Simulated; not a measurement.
Removal energies from neutral flerovium, [Rn] 5f14 6d10 7s2 7p2, by Delta-SCF beside the eigenvalue of the level emptied. Calculated with a radial shooting solver on a logarithmic mesh with Libxc functionals: scalar-relativistic Kohn-Sham, PBEsol, spin-polarised, spherical densities, finite nucleus; Fermi nuclear charge, rms radius of each element as measured or else 0.836 A^(1/3) + 0.57 fm. Open shells are filled with parallel spins first.

removed from         final configuration  Delta-SCF (eV)  -eigenvalue (eV)
7p                [Rn] 5f14 6d10 7s2 7p1           6.535             3.665
7s                [Rn] 5f14 6d10 7s1 7p2          18.958            15.016
6d                 [Rn] 5f14 6d9 7s2 7p2          22.038            16.939
6p            [Hg] 5f14 6p5 6d10 7s2 7p2          83.590            77.440

Time and hardware: 5 timed runs behind this needed 0.5 to 5.4 s of wall time each (median 0.52 s), on one thread (processor not recorded).
